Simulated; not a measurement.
Start from `[NH2][Al]1[BH][CH2]1` and change one atom or group to get `[PH2][Al]1[BH][CH2]1`.

PBE0-D4/def2-TZVP geometries, multiplicity 1. Each molecule was computed in one conformer, which needn't be the lowest.

```csv
property,`[NH2][Al]1[BH][CH2]1`
LUMO energy (B3LYP/def2-TZVPP) / eV,-1.25
"ideal-gas entropy at 298 K and 1 bar (rigid rotor, harmonic PBE0-D4/def2-TZVP) / J/(mol·K)",319
LUMO energy (ωB97M-V/def2-TZVPP) / eV,0.62
zero-point energy (PBE0-D4/def2-TZVP) / kJ/mol,163.7
LUMO energy (PBE/def2-TZVPP) / eV,-1.80
HOMO–LUMO gap (PBE0/def2-TZVPP) / eV,5.50
```

(1) Give the same properties after the change, and the shifts. (Best estimate.)

## Answers

(1) The calculation gave: 
| property | `[PH2][Al]1[BH][CH2]1` | shift |
| --- | --- | --- |
| LUMO energy (B3LYP/def2-TZVPP) / eV | -1.48 | -0.23 |
| ideal-gas entropy at 298 K and 1 bar (rigid rotor, harmonic PBE0-D4/def2-TZVP) / J/(mol·K) | 340 | 21 |
| LUMO energy (ωB97M-V/def2-TZVPP) / eV | 0.38 | -0.24 |
| zero-point energy (PBE0-D4/def2-TZVP) / kJ/mol | 142.7 | -21.0 |
| LUMO energy (PBE/def2-TZVPP) / eV | -2.03 | -0.23 |
| HOMO–LUMO gap (PBE0/def2-TZVPP) / eV | 5.28 | -0.22 |

With PBE0 the HOMO falls by 0.08 eV and the LUMO falls by 0.29 eV, so the gap narrows by about 0.21 eV. PBE moves the HOMO by -0.09 eV and ωB97M-V by 0.05 eV.

B3LYP here is the variant with VWN-RPA as its local correlation; programs differ in this.

Positive LUMOs are unbound, so they and the gaps depend on the basis.

Wall-clock times of runs on species here (9 atoms): PBE0-D4/def2-TZVPP single point (2 runs), 2.6 to 4.5 s each; B97M-V/def2-TZVPP single point (2 runs), 9 to 11 s each; wB97M-V/def2-TZVPP single point (2 runs), 11 to 15 s each; PBE0-D4/def2-TZVP relaxation (2 runs), 30 to 67 s each; PBE0-D4/def2-TZVP vibrational analysis (2 runs), 98 s to 3.2 min each. They ran on 2 threads of Arm Neoverse V2 or Intel Xeon Platinum 8175M. The hosts were shared, and the program was a development build.
